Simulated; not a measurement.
Single points on BH2(NMe2) (C2H8BN).

```yaml
crystal:
  periodic: [false, false, false]
  atoms:
    - {symbol: B, position_ang: [0.797367, 1.380954, 0.002382]}
    - {symbol: H, position_ang: [1.276343, 1.784918, -1.041529]}
    - {symbol: H, position_ang: [0.905792, 1.995292, 1.047938]}
    - {symbol: N, position_ang: [0.097356, 0.168034, 0.000354]}
    - {symbol: C, position_ang: [-0.513584, -0.403486, 1.191318]}
    - {symbol: C, position_ang: [-0.090799, -0.643488, -1.193092]}
    - {symbol: H, position_ang: [-1.611661, -0.530288, 1.057347]}
    - {symbol: H, position_ang: [-0.336806, 0.255333, 2.060485]}
    - {symbol: H, position_ang: [-0.092085, -1.409584, 1.414779]}
    - {symbol: H, position_ang: [0.395062, -0.160119, -2.059721]}
    - {symbol: H, position_ang: [0.345542, -1.659246, -1.060250]}
    - {symbol: H, position_ang: [-1.172527, -0.778322, -1.420030]}
basis:
  gaussian: {orbitals: 6-31G}
hamiltonian: {xc: hf}
scf: {omitted_lower_state_checks: [starts]}
output: {orbitals: {seedname: orbitals}}
```

The file start.molden holds the orbitals of an earlier run on this structure, at another level or in another basis.

```sh
$ dft run in.yaml --threads 4 --pin off --events-out ev --progress --plain --max-ram 3916MiB
```

Output, abridged:

```
Functional definition: HF
768 factors; integrals over basis functions are off by at most 2.4e-4 eV
mean field evaluation 1: about -4337.9015 eV, gradient 2.3e1 eV
mean field evaluation 2: about -4337.8969 eV, gradient 2.2e1 eV
mean field evaluation 4: about -4339.4353 eV, gradient 3.8e0 eV
mean field evaluation 8: about -4339.4679 eV, gradient 9.8e-3 eV
mean field -4339.46793046 eV, -159.4725050473 hartree, gradient 2.5e-5 eV, S^2 0.000000; 0 other end points of the search recorded, 0 dependent functions left out
reference -4339.46793046 eV, -159.4725050473 hartree; 16, 16 occupied and 36, 36 virtual orbitals, 768 factors
Total energy: -4339.46793046 eV, -159.4725050473 hartree
Checks for a lower state left out: starts
```

Run time 1.3 s (4 threads of Intel Xeon on a shared host).

First input, but with `gaussian: {orbitals: def2-TZVP, initial_orbitals: start.molden}`, `correlation: {method: mp2}` and without the key `hamiltonian` (abridged; 3 s):

```
Functional definition: HF
mean field -4342.97694762 eV, -159.6014590496 hartree, gradient 3.0e-6 eV, S^2 0.000000
4 core orbitals not correlated: weight in the atoms' cores, before any rotation towards them, 1.000 or more for the frozen orbitals, at most 0.000 for the correlated occupied ones
second order -17.80528810 eV of doubles, -0.00000000 eV of singles
Total energy: -4360.78223572 eV, -160.2557913184 hartree
Checks for a lower state left out: starts
```

The first input with `gaussian: {orbitals: def2-TZVP, initial_orbitals: start.molden}`, `hamiltonian: {xc: r2scan, dispersion: d4}`, `output: {forces: true, orbitals: {seedname: orbitals}}` (abridged; 5.5 s):

```
Functional definition: r2SCAN
mean field -4370.10742204 eV, -160.5984855948 hartree, gradient 1.0e-5 eV, S^2 0.000000
Total energy: -4370.15519788 eV, -160.6002413244 hartree
Atom 0 force    -0.018771    -0.031392    -0.000186 eV/Å
Atom 1 force    -0.188995    -0.165928     0.398220 eV/Å
Atom 2 force    -0.047780    -0.246131    -0.398706 eV/Å
Atom 3 force     0.190702     0.330676     0.000493 eV/Å
Atom 4 force    -0.208763    -0.213471     0.365196 eV/Å
Atom 5 force    -0.079411    -0.286627    -0.366187 eV/Å
Atom 6 force     0.512892     0.079155     0.021774 eV/Å
Atom 7 force    -0.069573    -0.302346    -0.449045 eV/Å
Atom 8 force    -0.166686     0.472847    -0.137928 eV/Å
Atom 9 force    -0.229377    -0.211748     0.447826 eV/Å
Atom 10 force    -0.186386     0.484781    -0.021289 eV/Å
Atom 11 force     0.492148     0.090184     0.139830 eV/Å
Dipole moment:    -0.210861    -0.365139    -0.000633 e Å
Checks for a lower state left out: starts
```

As the first input, with `gaussian: {orbitals: def2-SVP, initial_orbitals: start.molden}`, `hamiltonian: {xc: pbe0, dispersion: d4}` (abridged; 3.1 s):

```
Functional definition: PBE0
mean field -4362.73562995 eV, -160.3275772322 hartree, gradient 8.3e-6 eV, S^2 0.000000
Total energy: -4362.89312492 eV, -160.3333650656 hartree
Checks for a lower state left out: starts
```

Geometry: PBE-D4/def2-SVP.

Correlated methods freeze 4 core orbitals.
